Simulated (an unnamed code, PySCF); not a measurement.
vinyl chloride (C2H3Cl), singlet, geometry from GFN2-xTB. Base run: CASSCF(4,4)/6-31G in PySCF.

Here is a job for PySCF.
```python
from pyscf import gto, scf, mcscf
import numpy

mol = gto.M(
    atom='''
C    -0.001662    0.754022   -0.000887
C     1.288373    1.021459   -0.013454
Cl   -0.624479   -0.849898    0.006946
H    -0.773014    1.508554    0.005532
H     2.034912    0.246855   -0.019613
H     1.633983    2.039976   -0.017955
''',
    basis='6-31g',
    charge=0,
    spin=0,
    verbose=4,
)

mf = scf.RHF(mol)
mf.kernel()
mc = mcscf.CASSCF(mf, 4, 4)
mc.fix_spin_(ss=0.0)
mc.kernel()
occ = numpy.linalg.eigvalsh(mc.fcisolver.make_rdm1(mc.ci, mc.ncas, mc.nelecas))[::-1]
ss = mc.fcisolver.spin_square(mc.ci, mc.ncas, mc.nelecas)[0]
print('natural occupations', occ.round(4), ' <S^2>', round(ss, 4))
```

Programs used: unnamed code, PySCF; a row that names a program was run with it.

The base run was repeated with changes; each row names its change, and settings that it needs were set with it.

```json
[
 {"change": "base", "ΔE vs base (kcal/mol)": "0.000", "natural occupations": "1.98 1.92 0.08 0.02", "<S^2> of the state": "0.00", "outcome": "converged"},
 {"change": "code = unnamed", "ΔE vs base (kcal/mol)": "0.005", "natural occupations": "-", "<S^2> of the state": "-", "outcome": "converged"},
 {"change": "active space = 4 electrons, 3 orbitals", "ΔE vs base (kcal/mol)": "-", "natural occupations": "-", "<S^2> of the state": "-", "outcome": "not converged"},
 {"change": "solver = newton", "ΔE vs base (kcal/mol)": "0.000", "natural occupations": "1.98 1.92 0.08 0.02", "<S^2> of the state": "0.00", "outcome": "converged"},
 {"change": "correction = SC-NEVPT2", "ΔE vs base (kcal/mol)": "…", "natural occupations": "1.98 1.92 0.08 0.02", "<S^2> of the state": "0.00", "outcome": "converged"},
 {"change": "active space = 2 electrons, 3 orbitals", "ΔE vs base (kcal/mol)": "…", "natural occupations": "…", "<S^2> of the state": "0.00", "outcome": "converged"},
 {"change": "code = unnamed; correction = SC-NEVPT2, all electrons", "ΔE vs base (kcal/mol)": "-109.2", "natural occupations": "-", "<S^2> of the state": "-", "outcome": "converged"},
 {"change": "active space = 6 electrons, 6 orbitals", "ΔE vs base (kcal/mol)": "-13.11", "natural occupations": "1.98 1.98 1.92 0.08 0.02 0.02", "<S^2> of the state": "0.00", "outcome": "converged"},
 {"change": "orbitals = fixed (CASCI); correction = SC-NEVPT2", "ΔE vs base (kcal/mol)": "-108.8", "natural occupations": "2.00 1.96 0.04 0.00", "<S^2> of the state": "0.00", "outcome": "converged"},
 {"change": "start = MP2 natural orbitals", "ΔE vs base (kcal/mol)": "3.81", "natural occupations": "1.97 1.91 0.09 0.03", "<S^2> of the state": "0.00", "outcome": "converged"},
 {"change": "active space = 6 electrons, 8 orbitals", "ΔE vs base (kcal/mol)": "…", "natural occupations": "…", "<S^2> of the state": "0.00", "outcome": "converged"}
]
```

### Question
Fill in the missing entries.

### Answer

- correction = SC-NEVPT2, ΔE vs base (kcal/mol): -105.8
- active space = 2 electrons, 3 orbitals, ΔE vs base (kcal/mol): 15.70
- active space = 2 electrons, 3 orbitals, natural occupations: 1.91 0.09 0.00
- active space = 6 electrons, 8 orbitals, ΔE vs base (kcal/mol): -20.64
- active space = 6 electrons, 8 orbitals, natural occupations: 1.98 1.97 1.92 0.08 0.03 0.02 0.00 0.00

Active orbitals are taken around the Fermi level unless the row says otherwise; CASSCF can end in different local minima, and two programs can end on different orbitals. State-averaged rows give the lowest state.

The unnamed code warned in this series: other orbitals give a lower active-space energy.
